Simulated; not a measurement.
Starting geometry of a relaxation: [B2HO2]+ (intended: SMILES O=BB=[OH+]), all coordinates scaled by 0.88.

```xyz
5

O      2.2452     0.0552    -0.3980
B      1.2277     0.0195    -0.2067
B     -0.1855    -0.0184     0.0429
O     -1.2233    -0.0205     0.2139
H     -2.0641    -0.0358     0.3480
```
Charge +1, spin multiplicity 1.

Problem. What does the optimisation end at, by PBE-D3(BJ)/def2-TZVP, restricted?

Solution. After 6 energy evaluations the energy has fallen by 107.5 kcal/mol and the intended bonds are there. The end point (C∞v): minimum.

Final geometry:
```xyz
5

O      2.5925     0.0525    -0.4490
B      1.4049     0.0285    -0.2430
B     -0.2069    -0.0041     0.0363
O     -1.4140    -0.0285     0.2456
H     -2.3765    -0.0484     0.4103
```

Bonds are judged by distance (1.2 times the sum of covalent radii, 1.32 for bridging hydrogen, 1.5 where pieces are held stiffly; atoms across a flat four-ring of two O, N, S or halogen bridges, and doubly bridged s-block atoms, are not joined).
